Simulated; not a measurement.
`C=[C](F)[GaH2]` + `CO[SiH](S)Cl` → `S[SiH](Cl)[O][GaH2]` + `C=C(C)F`  (formal exchange of groups at a Ga–C bond)

Program: an electronic-structure code. Geometries: PBE0-D4/def2-TZVP. ΔE: electronic, gas phase. CCSD(T)/CBS adds triple-zeta CCSD(T) − MP2 to the extrapolated MP2 energy (def2 sets, frozen cores). DFT in def2-TZVPP. For Ga outer-core shells are correlated without core-valence functions, which leaves a few kJ/mol of doubt a bond. Scalar relativity is left out up to krypton. One conformer a species, not always the lowest.

CCSD(T)/CBS gives -1.84 eV.

Task: Another level gave -1.81 eV. Which?
A. SCS-MP2/def2-TZVPP
B. PBE0/def2-TZVPP
C. PBE/def2-TZVPP
D. CAM-B3LYP-D4/def2-TZVPP

Result: B. PBE0 -1.81, CAM-B3LYP-D4 -1.85, SCS-MP2/def2-TZVPP -1.90, PBE -1.75 eV.

Largest T1 diagnostic among the species: 0.013.

At CCSD(T), def2-SVP lies −0.04 eV from the extrapolated value and def2-TZVPP −0.01 eV. From BLYP to BHLYP (50 % exact exchange), in def2-TZVPP and without D4, ΔE moves by −0.13 eV. Leaving LDA and LC-ωPBE aside and taking each functional with its dispersion term where it has one, the values, not all of them listed here, spread over 0.15 eV, from r2SCAN0-D4 to revPBE-D4. LDA lies −0.05 eV from PBE without D4.

CCSD(T)/CBS has its own doubt, a few kJ/mol and more with outer-core shells, so smaller differences from it don't rank the levels.

Wall-clock times of runs on species here (8 to 10 atoms): revPBE-D4/def2-TZVPP single point (4 runs), 1.1 to 4.3 s each on 2 to 4 threads; PBE0-D4/def2-TZVP vibrational analysis (4 runs), 53 s to 2.6 min each on 2 to 4 threads, plus one NVIDIA H100 GPU for one of the runs. They ran on various AMD EPYC and Arm Neoverse processors. The hosts and some GPUs were shared, so the times are rough. The program was a development build.
